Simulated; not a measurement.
Results of a calculation; reference values are marked as such.
Species: Nb30+. Configuration: [Ne] 3d1 (not the ground configuration).

Level of theory: non-relativistic Kohn-Sham, exchange-only r2SCAN, spin-polarised, spherical densities, point nucleus; open shells are filled with parallel spins first (spin-orbit coupling, left out, can overturn this in heavy ions); meta-GGA in the generalised Kohn-Sham scheme; relativity is left out, which matters for an element this heavy (a radial shooting solver on a logarithmic mesh with Libxc functionals).

Energy parts (Ry):
total: -6145.64837
kinetic: 6145.64839
electron-nucleus: -13015.99422
Hartree: 861.33022
exchange: -136.63276

Orbitals (lengths in bohr, moments of r in powers of bohr; r(max) is where P^2 peaks):
orbital  occ.  eigenvalue (Ry)   r(max)     <r^2>      <r>
1s up       1        -1469.550  0.02460  0.001850  0.03718
1s down     1        -1469.556  0.02460  0.001850  0.03718
2s up       1        -296.8749   0.1364   0.02990   0.1598
2s down     1        -296.4934   0.1363   0.02982   0.1596
2p up       3        -282.8676   0.1073   0.02271   0.1369
2p down     3        -282.5854   0.1072   0.02263   0.1367
3d up       1        -107.4236   0.2756    0.1207   0.3240
3d down     0        -105.5970   0.2709    0.1203   0.3229

The highest occupied level is 3d up at -1461.6 eV. Virial ratio -V/T = 2.00000. Spin moment in Bohr magnetons: 1.

Run time: the run behind this needed 0.08 s (wall time) on one thread (processor not recorded).
